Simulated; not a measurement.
The same path of BCl2F + H2 (6 atoms, charge 0, multiplicity 1) was run 3 times with different band settings. Lost on the way: B1–Cl2, H5–H6. Made: B1–H5, Cl2–H6.

These are results of RKS PBE0-D4/def2-SVP, not measurements.

Relaxed end points:

```xyz
6
Properties=species:S:1:pos:R:3
B -0.034 0.520 0.106
Cl -0.009 0.934 1.799
F 1.092 0.231 -0.498
Cl -1.519 0.506 -0.805
H -0.245 -2.539 0.572
H -0.113 -2.301 1.282
```

```xyz
6
Properties=species:S:1:pos:R:3
B -0.115 -0.365 -0.596
Cl -0.088 -0.130 2.500
F 1.076 0.177 -0.700
Cl -1.522 0.617 -0.930
H -0.226 -1.539 -0.362
H 0.046 -1.409 2.545
```

Common settings: spring 5.0 eV/Å²; start path through a guess of the saddle point; force threshold 0.05 eV/Å; iteration limit 60; end points relaxed.

| run | movable images | climbing image | optimiser |
| --- | --- | --- | --- |
| 1 | 9 | yes | quadratic models (default) |
| 2 | 8 | no | quadratic models (default) |
| 3 | 9 | from the first iteration | fire |

Task: What does each run give, and how far can it be trusted?

Result: Run 1: converged after 50 iterations, highest image 1.459 eV above the first end. A vibrational analysis at the climbing image gives one clearly imaginary mode, 866i cm⁻¹: a first-order saddle point.
Run 2: converged after 20 iterations, highest image 1.413 eV above the first end. No image climbed, so the highest image needn't sit at the top of the path.
Run 3: converged after 30 iterations, highest image 1.459 eV above the first end. Another band between the same ends (9 images) ends at a top of the same energy, where a vibrational analysis finds 1 clearly imaginary mode.
The orbitals stay closed-shell, which can raise the energy where a bond breaks towards radicals; this wasn't checked here.

Wall times: PBE0-D4/def2-SVP relaxation (2 runs, 6 atoms), 9.7 to 13 s each; PBE0-D4/def2-SVP vibrational analysis, 22 s; PBE0-D4/def2-SVP path search (3 runs, 6 atoms), 2.3 to 6.3 min each. They ran on one thread of AMD EPYC 9R45 (Zen 5). Launch command: `dft run input.yaml --threads 1 --pin off --max-ram 2048MiB --backend cpu --events-out ev --progress --plain --runs-dir out`. Each time covers all that its run computed. The hosts were shared with other jobs. The program was a development build.
